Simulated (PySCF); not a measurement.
A side-by-side comparison of computed properties.

First species: C₆H₇FSSi.
InChI=1S/C6H7FSSi/c1-2-5-3-8-6(7)4-9-5/h1,3,6H,4,9H2/t6-/m0/s1

Second species: C4H7OPSi.
SMILES with atom numbers: `[CH3:1][C:2](=[O:3])[C:4]#[C:5][SiH2:6][PH2:7]` (hydrogens: H8, H9, H10 on C1; H11, H12 on Si6; H13, H14 on P7)

Levels: CAM-B3LYP/def2-SVPD for HOMO energy, LUMO energy, HOMO–LUMO gap and static isotropic polarisability; TDDFT CAM-B3LYP/def2-SVPD for lowest singlet excitation; TDA CAM-B3LYP/def2-SVPD for lowest triplet excitation (Tamm–Dancoff). Geometries: GFN2-xTB. All species are isolated and taken at one optimised geometry, non-relativistic unless stated; the electronic structure was computed with PySCF and density fitting.

The conformers computed, where there is a choice (atom-mapped SMILES and torsion angles):
- `[CH3:1][C:2](=[O:3])[C:4]#[C:5][SiH2:6][PH2:7]`: H–P7–Si6–C5 43°, H–P7–Si6–C5 -50°

The conformers of `C#CC1=CS[C@H](F)C[SiH2]1` aren't listed.

```
                                property  column X  column Y
                             HOMO energy  -7.62 eV  -8.90 eV
                             LUMO energy  -0.18 eV  -0.94 eV
                           HOMO–LUMO gap   7.44 eV   7.96 eV
               lowest singlet excitation   4.72 eV   3.99 eV
lowest triplet excitation (Tamm–Dancoff)   3.01 eV   3.45 eV
         static isotropic polarisability  117.2 au  107.2 au
```

(1) Which column belongs to which species?

(2) How does each property change from the first species to the second?

## Answers

(1) Column X is the first species and column Y the second. The first has 16 atoms and 82 electrons, the second 14 and 68.

(2) HOMO energy -1.28 eV; LUMO energy -0.76 eV; HOMO–LUMO gap +0.52 eV; lowest singlet excitation -0.73 eV; lowest triplet excitation (Tamm–Dancoff) +0.44 eV; static isotropic polarisability -10.0 au.

On the first: In wavenumbers S1 is 38100 cm⁻¹ (1 eV = 8065.54 cm⁻¹). The principal polarisabilities are 80.8, 109.7 and 160.9 au; their mean is the isotropic value.

On the second: The principal polarisabilities are 81.7, 94.7 and 145.3 au; their mean is the isotropic value. The polarisability is 15.89 Å³ as a volume (1 au = 0.148185 Å³), or 1.58 au for each of the 68 electrons.

Run times: of two timed runs behind this (TDDFT CAM-B3LYP/def2-SVPD; inputs of 14 to 16 atoms), the shorter needed 74 s of wall time and the longer 2.3 min, on one thread of Arm Neoverse N1. The hosts were shared with other jobs, which can slow a run.
